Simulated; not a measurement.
trans-PdMe(PMe3)2F (C₇H₂₁FP₂Pd). Charge 0, multiplicity 3. Geometry PBE-D4/def2-SVP; atoms count from 1.

```xyz
32

Pd    0.092   -0.494   -0.080
C     1.900   -0.429   -1.323
H     2.736   -0.929   -0.795
H     2.103    0.650   -1.462
H     1.702   -0.929   -2.291
P     1.082   -0.320    2.045
C     1.848   -1.685    3.027
C     2.425    0.930    1.914
C    -0.088    0.492    3.213
H     2.298   -1.308    3.970
H     2.637   -2.172    2.420
H     1.079   -2.445    3.268
H     3.247    0.533    1.287
H     1.974    1.799    1.396
H     2.819    1.227    2.908
H    -0.535    1.321    2.629
H    -0.888   -0.218    3.500
H     0.417    0.879    4.123
F    -0.254    1.568    0.235
P    -1.521   -0.175   -1.761
C    -3.006    0.654   -1.052
C    -0.867    1.113   -2.900
C    -2.203   -1.459   -2.901
H    -3.655    1.105   -1.832
H    -2.595    1.435   -0.381
H    -3.589   -0.068   -0.449
H    -0.518    1.938   -2.248
H     0.002    0.714   -3.458
H    -1.638    1.475   -3.611
H    -1.367   -1.948   -3.441
H    -2.732   -2.234   -2.312
H    -2.904   -1.019   -3.640
```

In the def2 sets Pd takes a core potential; there is no spin–orbit coupling. The name describes the singlet; other states may take another shape. At PBE0-D4/def2-SVP a singlet of charge 0 lies 2.13 eV below the triplet, each at its own geometry.

(1) Estimate the Mulliken populations of the heavy atoms from the PBE0/def2-SVP orbitals of the program.

(2) Where does the spin sit?

(3) And the Mayer bond orders between heavy atoms (over 0.3)?

Results:

(1) 
| atom | charge (e) | spin (α − β) | d electrons |
| --- | --- | --- | --- |
| Pd1 | 0.07 | 1.03 | 8.88 |
| C2 | -0.36 | 0.58 | – |
| P6 | 0.11 | 0.11 | – |
| C7 | -0.22 | 0.00 | – |
| C8 | -0.21 | -0.01 | – |
| C9 | -0.21 | 0.00 | – |
| F19 | -0.45 | 0.21 | – |
| P20 | 0.11 | 0.11 | – |
| C21 | -0.21 | 0.00 | – |
| C22 | -0.21 | -0.01 | – |
| C23 | -0.22 | 0.00 | – |
Mulliken values depend strongly on the basis.

(2) Summed by element: Pd 1.03, C 0.58, H -0.03, P 0.21, F 0.21, of 2 unpaired in all. Largest on single atoms: Pd1 1.03, C2 0.58, F19 0.21.

(3) Pd1–C2 0.67 (2.20 Å); Pd1–P6 0.64 (2.35 Å); Pd1–F19 0.61 (2.12 Å); Pd1–P20 0.64 (2.35 Å); P6–C7 1.00 (1.85 Å); P6–C8 1.03 (1.84 Å); P6–C9 1.02 (1.84 Å); P20–C21 1.02 (1.84 Å); P20–C22 1.03 (1.84 Å); P20–C23 1.00 (1.85 Å).
